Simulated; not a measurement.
Isoelectronic series with 64 electrons, each ion in its NIST ground configuration. Calculated with a radial shooting solver on a logarithmic mesh with Libxc functionals: scalar-relativistic Kohn-Sham, PBE, spin-polarised, spherical densities, finite nucleus; open shells are filled with parallel spins first (spin-orbit coupling, left out, can overturn this in heavy ions); Fermi nuclear charge, rms radius of each element as measured or else 0.836 A^(1/3) + 0.57 fm. Total energies (hartree) and mean radii <r> (bohr) (* marks an orbital that is empty in some or all of the ions):

| ion | configuration | E (hartree) | 5d down* | 4f down* | 5d up* | 6s down* | 6s up* |
|---|---|---|---|---|---|---|---|
| Gd | [Xe] 4f7 5d1 6s2 | -11270.6185 | 3.109 | 0.9061 | 2.741 | 4.123 | 3.923 |
| Tb+ | [Xe] 4f9 6s1 | -11707.9674 | 2.784 | 0.9394 | 2.769 | 3.711 | 3.720 |
| Dy2+ | [Xe] 4f10 | -12155.6258 | 2.505 | 0.8913 | 2.441 | 3.405 | 3.366 |
| Ho3+ | [Xe] 4f10 | -12613.6591 | 2.120 | 0.7977 | 2.084 | 3.004 | 2.979 |
| Er4+ | [Xe] 4f10 | -13081.8459 | 1.886 | 0.7353 | 1.861 | 2.721 | 2.702 |
| Tm5+ | [Kr] 4d10 4f11 5s2 5p5 | -13559.8103 | 1.753 | 0.7050 | 1.725 | 2.527 | 2.505 |
| Yb6+ | [Kr] 4d10 4f12 5s2 5p4 | -14048.2883 | 1.649 | 0.6784 | 1.621 | 2.369 | 2.346 |
| Lu7+ | [Kr] 4d10 4f13 5s2 5p3 | -14547.4613 | 1.561 | 0.6545 | 1.535 | 2.235 | 2.214 |
| Hf8+ | [Kr] 4d10 4f13 5s2 5p3 | -15057.7053 | 1.465 | 0.6212 | 1.445 | 2.104 | 2.086 |
| Ta9+ | [Kr] 4d10 4f13 5s2 5p3 | -15578.5164 | 1.383 | 0.5922 | 1.366 | 1.989 | 1.975 |
| W10+ | [Kr] 4d10 4f14 5s2 5p2 | -16110.1180 | 1.325 | 0.5782 | 1.317 | 1.899 | 1.893 |
| Re11+ | [Kr] 4d10 4f14 5s2 5p2 | -16652.6319 | 1.261 | 0.5542 | 1.255 | 1.810 | 1.805 |
| Os12+ | [Kr] 4d10 4f14 5s2 5p2 | -17205.9720 | 1.204 | 0.5326 | 1.199 | 1.729 | 1.725 |
| Ir13+ | [Kr] 4d10 4f14 5s2 5p2 | -17770.3170 | 1.153 | 0.5131 | 1.149 | 1.657 | 1.653 |
| Pt14+ | [Kr] 4d10 4f14 5s2 5p2 | -18345.6831 | 1.107 | 0.4953 | 1.103 | 1.591 | 1.588 |
| Au15+ | [Kr] 4d10 4f14 5s2 5p2 | -18932.2233 | 1.065 | 0.4790 | 1.061 | 1.530 | 1.528 |
| Hg16+ | [Kr] 4d10 4f14 5s2 5p2 | -19530.0081 | 1.026 | 0.4640 | 1.023 | 1.475 | 1.472 |
| Tl17+ | [Kr] 4d10 4f14 5s2 5p2 | -20139.1970 | 0.9906 | 0.4500 | 0.9879 | 1.423 | 1.421 |
| Pb18+ | [Kr] 4d10 4f14 5s2 5p2 | -20759.8647 | 0.9577 | 0.4370 | 0.9554 | 1.376 | 1.374 |
| Bi19+ | [Kr] 4d10 4f14 5s2 5p2 | -21392.1652 | 0.9272 | 0.4249 | 0.9251 | 1.331 | 1.330 |
| Po20+ | [Kr] 4d10 4f14 5s2 5p2 | -22036.1753 | 0.8988 | 0.4135 | 0.8969 | 1.290 | 1.288 |

5d down drops below 6s down between Dy2+ and Ho3+. 5d up drops below 6s up between Dy2+ and Ho3+.

Timing: 21 timed runs behind this took 0.25 to 0.3 s of wall time each (median 0.26 s), on one thread (processor not recorded).
